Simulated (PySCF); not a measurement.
Ions at one geometry of [Pb(MeCN)]2+

PySCF 2.14.0, RKS PBE0, Pb def2-SVP with ECP60, N def2-SVP, C def2-SVP, H def2-SVP; non-relativistic Hamiltonian with scalar-relativistic core potentials where named; density fitting; no spin-orbit coupling; singlets restricted, open shells unrestricted. The geometry is relaxed for charge +2, singlet, vacuum:

```xyz
7

Pb    0.0000    0.0000   -0.4441
N     0.0000    0.0000    1.8451
C    -0.0001    0.0000    3.0108
C    -0.0001    0.0000    4.4379
H    -1.0420    0.0000    4.8065
H     0.5209   -0.9023    4.8065
H     0.5209    0.9023    4.8065
```

Energies count from the relaxed state; an electron taken off or put on is at rest in vacuum. Charges and spins are Mulliken's.

| state | energy (eV) | spin squared | charge on Pb1 (e) | spin on Pb1 (e) | dipole about the centre of mass (D) |
| --- | --- | --- | --- | --- | --- |
| charge +2, singlet, vacuum | 0.00 | 0.00 | 1.62 | 0.00 | 7.26 |
| charge +1, doublet, vacuum | -11.56 | 0.75 | 0.77 | 0.96 | 6.62 |

Task: What does the state charge +3, doublet, vacuum give?

Result: energy (eV) 21.86, spin squared 0.77, charge on Pb1 (e) 1.81, spin on Pb1 (e) -0.01, dipole about the centre of mass (D) 20.08.

With an electron taken off (doublet) the charges change, summed by element, by Pb +0.19 e, N +0.23 e, C +0.22 e, H +0.36 e. The vertical ionisation energy is 21.86 eV, against −ε(HOMO) = 19.56 eV of the relaxed state. The level lies 2.3 eV too high, as is usual for semilocal functionals and global hybrids, which keep a self-interaction error.

With an electron put on (doublet) the charges change, summed by element, by Pb -0.85 e, N +0.08 e, C -0.11 e, H -0.12 e. The vertical electron affinity is 11.56 eV, against −ε(LUMO) = 13.63 eV of the relaxed state.

Open shells may have lower solutions than those found.

Timing: 5 timed runs behind this (inputs of 7 atoms) took 1.9 to 29 s of wall time each (median 7.7 s), on 2 threads of Arm Neoverse V1. The hosts were shared, so the times are rough.
